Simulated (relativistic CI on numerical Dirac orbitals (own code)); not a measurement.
What each ingredient does to the levels of Bh⁵⁷⁺

Base calculation: Dirac-Coulomb-Breit CI, KLI orbitals optimised for each configuration, a model potential for QED, unscaled Slater integrals.

Configurations in the expansion (outside the closed core [Ar] 3d10): 4s²4p⁶4d¹⁰4f⁴, 4s²4p⁶4d¹⁰4f³5s, 4s²4p⁵4d¹⁰4f⁵, 4s²4p⁶4d¹⁰4f²5s², 4s4p⁶4d¹⁰4f⁵, 4s²4p⁶4d¹⁰4f²5s5p, 4s²4p⁶4d¹⁰4f³5d, 4s²4p⁶4d⁹4f³5s², 4s²4p⁶4d¹⁰4f²5p², 4s²4p⁶4d¹⁰4f³6s. Levels of other configurations are missing.

Variants: (1) valence Slater integrals scaled by 0.9; (2) QED terms removed; (3) only the first configuration. Shifts of the energy above 4s²4p⁶4d¹⁰4f⁴ ³H4, in cm⁻¹, for the lowest level and the first level of each name with at least 55 % of one term (blank where a level changes its place among those of its configuration and J or its character, or is not in the variant):

```tsv
Level	Base	Δ(1)	Δ(2)	Δ(3)
4s²4p⁶4d¹⁰4f⁴ ³H4	0	0	0	0
4s²4p⁶4d¹⁰4f⁴ ³P0	188016	-17863	+1	+2517
4s²4p⁶4d¹⁰4f⁴ ⁵I5	235357	+3791	-879	-398
4s²4p⁶4d¹⁰4f⁴ ⁵F1	283607	-951	-862	+637
4s²4p⁶4d¹⁰4f⁴ ⁵D1	412143	-12879	-875	+2695
4s²4p⁶4d¹⁰4f⁴ ⁵I6	502284	+3652	-1728	-444
4s²4p⁶4d¹⁰4f⁴ ⁵F2	562730	-1664	-1732	+596
4s²4p⁶4d¹⁰4f⁴ ³P1	577905	-2903	-1739	+1314
4s²4p⁶4d¹⁰4f⁴ ³M9	580431	-4851	-1743	-610
4s²4p⁶4d¹⁰4f⁴ ³L8	586067	-4821	-1755	-274
4s²4p⁶4d¹⁰4f⁴ ¹N10	633941	-10080	-1760	+28
4s²4p⁶4d¹⁰4f⁴ ⁵D0	698141	-14037	-1743	+4055
4s²4p⁶4d¹⁰4f⁴ ³K7	699060	-15502	-1745	+2937
```

At this charge energies of transitions that change n are usually good to better than 1 %, and those within a shell (Δn = 0) to a few per cent.

Ionisation energy from the two ground configurations alone: base 3466.58 eV.

LS names give the leading component of a level, which can be under half, so a name can repeat, a term be missing and a line seem to break the LS rules.

Cost: 4 timed runs behind this took 0.21 to 3.2 s of wall time each, on one thread (processor not recorded).
